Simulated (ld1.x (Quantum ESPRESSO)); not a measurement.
Pseudopotential generation for titanium: RRKJ, PBE, scalar-relativistic.

```
Element                 : Ti
Generator               : ld1.x (Quantum ESPRESSO) 7.5
Type                    : norm-conserving RRKJ (Kleinman–Bylander form)
Functional              : PBE
Relativity              : scalar-relativistic
Frozen core             : [Ne] 3s2
Valence charge          : 10
Reference configuration : 3p6 3d2 4s1.5 4p0.5
Partial waves           : 3p (bound): rc 1.25 bohr; 3d (bound): rc 1.10 bohr; 4s (bound): rc 2.00 bohr
Local potential         : the s channel
Core correction         : none
```

Occupied shells without a wave of their own: 4p. They enter only through the test configuration that unscreens the potential.

All-electron outer shells of the reference configuration (PBE, scalar-relativistic, ld1.x):

```tsv
shell	level (eV)	outermost node (bohr)	outermost maximum (bohr)
2p	-444.93	–	0.22
3s	-63.32	0.40	0.87
3p	-39.55	0.37	0.90
3d	-4.89	–	0.98
4s	-4.86	1.24	2.88
4p	-1.79	1.38	3.75
```

Problem. Estimate the cutoffs (Ry, on a coarse ladder) from which the occupation-weighted sum of valence levels, in a spherical-Bessel basis at the reference potential, stays within 10 and 1 mRy of its value at 400 Ry.

Solution. 110 Ry and 140 Ry.

Problem. Does the potential have ghost states?

Solution. No extra level below or beside the all-electron valence levels (p, d, s, f tested). The logarithmic derivative shows an extra or strongly shifted pseudo pole above the reference energy (s near 1.20 Ry).

Problem. Which valence shell sets the plane-wave cutoff?

Solution. 3d: its level needs 120 Ry to come within 1 mRy, against 80 Ry for 3p.

Problem. Tests: 3p6 3d2 4s2 4p0; 3p6 3d2 4s1 4p0; 3p6 3d2 4s0 4p0; 3p6 3d2 4s1 4p1; 3p6 3d1 4s0 4p0; 3p6 3d2.5 4s1.5 4p0; 3p6 3d1 4s2 4p0. Which has the largest error in its energy relative to the reference configuration, and how large is it?

Solution. 3p6 3d1 4s0 4p0, with +808 meV (all-electron minus pseudo) on +46.35 eV.

Run time: the run behind this took 1.1 s of wall time on one thread (processor not recorded).
